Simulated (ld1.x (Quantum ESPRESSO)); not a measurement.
**Building the TM potential for No (Z = 102) (LDA (PZ), scalar-relativistic).**

No, norm-conserving Troullier–Martins (Kleinman–Bylander form), made with ld1.x (Quantum ESPRESSO) 7.5 (LDA (PZ), scalar-relativistic). Core [Xe] 4f14 5d10 5f13, reference 6s2 6p6 6d1 7s2 7p0. Waves: 6s (bound): rc 1.15 bohr; 6d (bound): rc 2.85 bohr; 6p (bound): rc 1.50 bohr. Local part: the p channel. Core correction: a·sin(br)/r model core inside 0.95 bohr.

Occupied shells without a wave of their own: 7s. They enter only through the test configuration that unscreens the potential, and ld1.x also counts them in the model core charge.

Poles of the logarithmic derivatives, all-electron (AE) and pseudo (PS). s: poles at 1.3 (AE) and 1.2 (PS) Ry. p: poles at -2.1, 3.1 (AE) and -2.1, 3.0 (PS) Ry. d: poles at 0.6 (AE) and 0.6 (PS) Ry. Test radius 3.10 bohr.

* Cutoffs needed: 90 Ry and 160 Ry (the cutoffs (Ry, on a coarse ladder) from which the occupation-weighted sum of valence levels, in a spherical-Bessel basis at the reference potential, stays within 10 and 1 mRy of its value at 400 Ry)
* Ghost test: no extra level below or beside the all-electron valence levels (s, d, p, f tested) (spherical-Bessel basis up to 400 Ry, 20 bohr box)
* Configuration tests: 1 of 9 tests not solved or not reliable; not counted: 6s2 6p6 6d1 7s0 7p2 (solver errors, printed error -27.0 eV)

ld1.x takes every shell without a wave as core, so the model core holds the 7s electrons as well and exchange and correlation see them twice. This cancels in the reference configuration, but the file is broken for other ones, and its errors say nothing about a proper core correction.

The calculation behind this took 2.5 s on one thread (processor not recorded).
